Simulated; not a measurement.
barium atom (Ba), singlet (core potentials on Ba).

Here is a job for the program.
Input:
```yaml
crystal:
  periodic: [false, false, false]
  atoms:
    - {symbol: Ba, position_ang: [0.00000000, 0.00000000, 0.00000000]}
basis:
  gaussian:
    orbitals: def2-SVP
hamiltonian:
  xc: pbe
accuracy: high
```

What does this run give for the number of basis functions, total energy?


```yaml
number_of_basis_functions: 30
total_energy: -25.4404 Eh
```
